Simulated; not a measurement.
Reactions of `C1=C[SiH2]C=C1`.

Computed with an electronic-structure code on PBE0-D4/def2-TZVP structures; ΔE is electronic, products minus reactants. CBS: MP2 limit from def2 TZ/QZ plus the TZ coupled-cluster correction, frozen cores. This one scheme is used for every species, atoms too. For atomizations the MP2-based limit and the directly extrapolated one differ by several kJ/mol either way, and by 10 to 25 for some Ge, Se and Sn compounds, so smaller differences from it don't rank the levels. Functionals use def2-TZVPP. No spin–orbit coupling; open shells (•) take unrestricted orbitals. Spin–orbit coupling would lower the free atoms: a little for C, Si. Each species was taken in one conformer, which may not be the lowest.

```json
{"reaction": "`C1=C[SiH2]C=C1` → 4 C• + 6 H• + Si•", "ωB97M-V (kJ/mol)": "4609", "B2PLYP (kJ/mol)": "4554", "PBE-D4 (kJ/mol)": "4709", "CCSD/CBS(def2) (kJ/mol)": "4516", "CCSD(T)/CBS(def2) (kJ/mol)": "4592"}
{"reaction": "`C1=C[SiH2]C=C1` → `C#C/C=C\\[SiH3]`", "ωB97M-V (kJ/mol)": "157", "B2PLYP (kJ/mol)": "141", "PBE-D4 (kJ/mol)": "158", "CCSD/CBS(def2) (kJ/mol)": "151", "CCSD(T)/CBS(def2) (kJ/mol)": "152"}
{"reaction": "`C1=C[SiH2]C=C1` → `C=C1C=C[SiH2]1`", "ωB97M-V (kJ/mol)": "76", "B2PLYP (kJ/mol)": "73", "PBE-D4 (kJ/mol)": "70", "CCSD/CBS(def2) (kJ/mol)": "77", "CCSD(T)/CBS(def2) (kJ/mol)": "77"}
{"reaction": "`C1=C[SiH2]C=C1` → `C=C1[SiH2]C1=C`", "ωB97M-V (kJ/mol)": "194", "B2PLYP (kJ/mol)": "185", "PBE-D4 (kJ/mol)": "170", "CCSD/CBS(def2) (kJ/mol)": "198", "CCSD(T)/CBS(def2) (kJ/mol)": "195"}
{"reaction": "`C1=C[SiH2]C=C1` → `C=C=C1C[SiH2]1`", "ωB97M-V (kJ/mol)": "192", "B2PLYP (kJ/mol)": "188", "PBE-D4 (kJ/mol)": "171", "CCSD/CBS(def2) (kJ/mol)": "204", "CCSD(T)/CBS(def2) (kJ/mol)": "203"}
{"reaction": "`C1=C[SiH2]C=C1` → `C=CC1=C[SiH2]1`", "ωB97M-V (kJ/mol)": "141", "B2PLYP (kJ/mol)": "137", "PBE-D4 (kJ/mol)": "133", "CCSD/CBS(def2) (kJ/mol)": "145", "CCSD(T)/CBS(def2) (kJ/mol)": "145"}
```

Largest T1 diagnostic: 0.013, for `C=C1[SiH2]C1=C`.

Wall times of runs on species here (11 atoms): PBE-D4/def2-TZVPP single point (6 runs), 2 to 3.1 s each; PBE0-D4/def2-TZVPP single point (6 runs), 2.1 to 3.8 s each; B97M-V/def2-TZVPP single point (3 runs), 6 to 8.5 s each; PBE0-D4/def2-TZVP relaxation (6 runs), 16 to 34 s each; CCSD(T)/def2-TZVPP single point (6 runs), 55 s to 2.1 min each; PBE0-D4/def2-TZVP vibrational analysis (3 runs), 1.9 to 2.6 min each. They ran on 4 threads of various AMD EPYC, Arm Neoverse and Intel Xeon processors. The hosts were shared, and the program was a development build.
